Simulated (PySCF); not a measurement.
C6H5O, charge -1, singlet, at a GFN2-xTB geometry (a state made from the parent by changing its charge) (in this run its highest filled SCF level lies above zero, so its values depend strongly on the basis, on diffuse functions most of all), with bond 8-3 at 2.0 times its length; M062X/STO-3G in PySCF.

The PySCF input:
```python
from pyscf import gto, scf, dft

mol = gto.Mole()
mol.atom = '''
    O     2.18772998    0.77056568    0.14399269
    C     1.00035485    0.35234655    0.06584167
    C    -0.04515596    1.09306027   -0.57422134
    C    -1.33445772    0.62980775   -0.65437662
    C    -1.69626729   -0.59746192   -0.11164545
    C    -0.71393632   -1.35129632    0.51955478
    C     0.58051804   -0.90449420    0.60945797
    H     0.47056754    3.01758861   -1.43806794
    H    -2.09237270    1.23364712   -1.15282369
    H    -2.71799632   -0.95733692   -0.17889393
    H    -0.98055295   -2.31599781    0.95056891
    H     1.33004280   -1.51193511    1.10768575
'''
mol.basis = 'sto-3g'
mol.charge = -1
mol.verbose = 4
mol.build()

mf = dft.RKS(mol)
mf.xc = 'm062x'
mf.level_shift = 0.3
mf.max_cycle = 100
mf.kernel()
mf.analyze()
```

Task: Predict the main parts of the log of this PySCF run.

Result: 
```
PySCF version 2.14.0

[INPUT] verbose = 4
[INPUT] num. atoms = 12
[INPUT] num. electrons = 50
[INPUT] charge = -1
[INPUT] spin (= nelec alpha-beta = 2S) = 0
[INPUT] symmetry False subgroup None
[INPUT] Mole.unit = angstrom
[INPUT] Symbol           X                Y                Z      unit          X                Y                Z       unit  Magmom
[...]
nuclear repulsion = 258.199909325724
number of shells = 26
number of NR pGTOs = 120
number of NR cGTOs = 40
basis = sto-3g
ecp = {}

******** <class 'pyscf.dft.rks.RKS'> ********
method = RKS
initial guess = minao
damping factor = 0
level_shift factor = 0.3
DIIS = <class 'pyscf.scf.diis.CDIIS'>
diis_start_cycle = 1
diis_space = 8
diis_damp = 0
SCF conv_tol = 1e-09
SCF conv_tol_grad = None
SCF max_cycles = 100
direct_scf = True
direct_scf_tol = 1e-13
XC library pyscf.dft.libxc version 7.1.2
    S. Lehtola, C. Steigemann, M. J. T. Oliveira, and M. A. L. Marques,  SoftwareX 7, 1–5 (2018)
XC functionals = m062x
    Y. Zhao and D. G. Truhlar,  Theor. Chem. Acc. 120, 215 (2008)
    Y. Zhao and D. G. Truhlar,  Theor. Chem. Acc. 120, 215 (2008)
radial grids:
    Treutler-Ahlrichs [JCP 102, 346 (1995); DOI:10.1063/1.469408] (M4) radial grids

becke partition: Becke, JCP 88, 2547 (1988); DOI:10.1063/1.454033
pruning grids: <function nwchem_prune>
grids dens level: 3
symmetrized grids: False
atomic radii adjust function: <function treutler_atomic_radii_adjust>
small_rho_cutoff = 0
Set gradient conv threshold to 3.16228e-05
Initial guess from minao.
tot grids = 147832
init E= -304.314652542309
[...]
cycle= 1 E= -302.412272200793  delta_E=  1.9  |g|=  0.7  |ddm|= 4.96
[...]
cycle= 2 E= -302.548156806482  delta_E= -0.136  |g|= 0.593  |ddm|= 1.85
[...]
cycle= 3 E= -302.627122113845  delta_E= -0.079  |g|= 0.221  |ddm|= 0.488
[...]
cycle= 4 E= -302.640891663111  delta_E= -0.0138  |g|= 0.078  |ddm|= 0.261
[...]
cycle= 5 E= -302.642978142053  delta_E= -0.00209  |g|= 0.0173  |ddm|= 0.104
[...]
cycle= 6 E= -302.643187019636  delta_E= -0.000209  |g|= 0.00743  |ddm|= 0.0374
[...]
cycle= 7 E= -302.643264548165  delta_E= -7.75e-05  |g|= 0.00475  |ddm|= 0.0242
[...]
cycle= 8 E= -302.643307667846  delta_E= -4.31e-05  |g|= 0.00355  |ddm|= 0.019
[...]
cycle= 9 E= -302.643334163036  delta_E= -2.65e-05  |g|= 0.00269  |ddm|= 0.0161
[...]
cycle= 10 E= -302.643349754754  delta_E= -1.56e-05  |g|= 0.0017  |ddm|= 0.0136
[...]
cycle= 11 E= -302.643356534351  delta_E= -6.78e-06  |g|= 0.0011  |ddm|= 0.00922
[...]
cycle= 12 E= -302.643359434146  delta_E= -2.9e-06  |g|= 0.000714  |ddm|= 0.00638
[...]
cycle= 13 E= -302.643360545214  delta_E= -1.11e-06  |g|= 0.000451  |ddm|= 0.0039
[...]
cycle= 14 E= -302.64336096224  delta_E= -4.17e-07  |g|= 0.00028  |ddm|= 0.00238
[...]
cycle= 15 E= -302.643361112048  delta_E= -1.5e-07  |g|= 0.000184  |ddm|= 0.0014
[...]
cycle= 16 E= -302.643361168235  delta_E= -5.62e-08  |g|= 0.000114  |ddm|= 0.000844
[...]
cycle= 17 E= -302.643361188327  delta_E= -2.01e-08  |g|= 7.42e-05  |ddm|= 0.000494
[...]
cycle= 18 E= -302.643361195824  delta_E= -7.5e-09  |g|= 4.64e-05  |ddm|= 0.000296
[...]
cycle= 19 E= -302.643361198602  delta_E= -2.78e-09  |g|= 2.85e-05  |ddm|= 0.00018
[...]
cycle= 20 E= -302.643361199627  delta_E= -1.03e-09  |g|= 1.78e-05  |ddm|= 0.000108
[...]
cycle= 21 E= -302.643361199998  delta_E= -3.71e-10  |g|= 1.08e-05  |ddm|= 6.57e-05
[...]
Extra cycle  E= -302.643361200102  delta_E= -1.04e-10  |g|= 1.21e-05  |ddm|= 7.26e-05
converged SCF energy = -302.643361200102
**** SCF Summaries ****
Total Energy =                        -302.643361200102220
Nuclear Repulsion Energy =             258.199909325723809
One-electron Energy =                 -934.965882299079226
Two-electron Energy =                  374.122611773253197
Two-electron Coulomb Energy =          417.559889595855282
DFT Exchange-Correlation Energy =      -43.437277822602070
HOMO-LUMO gap [eV] =                     4.541722188904317
**** MO energy ****
[...]
 ** Mulliken pop on meta-lowdin orthogonal AOs  **
 ** Mulliken pop  **
[...]
 ** Mulliken atomic charges  **
charge of    0O =     -0.33196
charge of    1C =      0.04084
charge of    2C =     -0.06994
charge of    3C =     -0.09074
charge of    4C =     -0.16383
charge of    5C =     -0.07497
charge of    6C =     -0.15986
charge of    7H =     -0.17220
charge of    8H =      0.01468
charge of    9H =     -0.00108
charge of   10H =      0.00393
charge of   11H =      0.00513

WARN: System has nonzero charge -1; the dipole moment is origin-dependent.
Location of origin: [0. 0. 0.]

Dipole moment(X, Y, Z, Debye): -2.73158, -2.76153,  0.74717
```
